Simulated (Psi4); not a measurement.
FNa, singlet, at a GFN2-xTB geometry (such geometries of metal compounds can be far from the true shape).

Here is a job for Psi4.
```
memory 2 GB

molecule {
0 1
  Na   -0.00000000   -0.00000000   -0.78691227
  F     0.00000000    0.00000000    0.96178167
}

set basis 6-311g**

energy('m06')
print_variables()
```

### Question
What is the computed dipole moment (M06/6-311G**)?

### Answer
7.01 D

### Question
Estimate the total energy that M06/6-311G** returns for this input.

### Answer
-262.1450 Eh

### Question
Predict the number of basis functions from M06/6-311G**.

### Answer
44
